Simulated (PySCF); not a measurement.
**Spectroscopy problems**

Computational details: GIAO PBE0/pcSseg-1 shieldings, coordinates at the GFN2-xTB level, in PySCF 2.14.0 with density-fitted response routines (fast rotation and ring inversion assumed for equivalent nuclei, single conformer, relativity neglected, in vacuum).

Shifts are taken against calculated references (same method and geometry level): TMS for ¹H, ¹³C. Where no couplings were computed, multiplicities follow the n + 1 count of equivalent neighbours, and m marks all less simple cases (inequivalent or close neighbours, rings, F or P nearby). Shifts are as computed. Against solution values, carbons near 30 ppm lie about +3 ppm off and those near 130 ppm about +5 ppm. Of 1309 compounds with measured shifts, 239 miss one by over three times the rms of a fit or turn the order of signals round; such compounds aren't used in these exercises. OH and NH positions are gas-phase values without hydrogen bonding to other molecules.

**Question.** C₃H₈N₂Si. ¹H NMR (500 MHz, computed): δ 8.62 (d, 1H), 6.46 (m, 1H), 6.22 (m, 1H), 5.94 (m, 1H), 5.20 (s, 2H), 0.78 (br s, 2H). ¹³C{¹H} NMR (computed): δ 173.2 (CH), 142.9 (CH), 136.9 (CH2). Identify the compound.

**Answer.** SMILES C=C/C=N\[SiH2]N. Rings plus π bonds: 2 (no ring in the answer). 3 carbon signals for 3 carbons: no two carbons are equivalent. Carbon types of the structure: 2 × CH, 1 × CH2, leaving 4 H on heteroatoms. δC 173.2: C=N carbon. δC 142.9: alkene CH; an sp2 carbon of a C=C bond. δC 136.9: terminal =CH2 carbon; the olefinic region. δH 8.62: hydrogen on a C=N carbon.

The data come from this structure; uniqueness wasn't tested.

**Question.** C₂H₁₀N₂OSi₂. ¹H NMR (400 MHz, computed): δ 6.29 (m, 1H), 6.23 (m, 1H), 6.13 (m, 1H), 5.17 (s, 3H), 0.56 (br s, 4H). ¹³C{¹H} NMR (computed): δ 144.2 (CH), 140.3 (CH2). Give a structure.

**Answer.** SMILES C=C[Si](N)(N)O[SiH3]. Rings plus π bonds: 1 (no ring in the answer). 2 carbon signals for 2 carbons: no two carbons are equivalent. Carbon types of the structure: 1 × CH, 1 × CH2, leaving 7 H on heteroatoms. δC 144.2: alkene CH; as expected for a trigonal carbon in a double bond. δC 140.3: terminal =CH2 carbon; the olefinic region. δH 6.29, 6.13: hydrogen on a terminal =CH2 carbon; a vinylic proton, deshielded by the sp2 carbon and the C=C anisotropy. δH 0.56: hydrogen on a nitrogen bonded to Si; exchangeable, gas-phase position.

This is the structure that produced the data.

Cost: of two timed runs behind this (PBE0/pcSseg-1 NMR shielding; inputs of 14 to 17 atoms), the shorter took 38 s of wall time and the longer 67 s, on one thread of Arm Neoverse N1. The hosts were shared with other jobs.
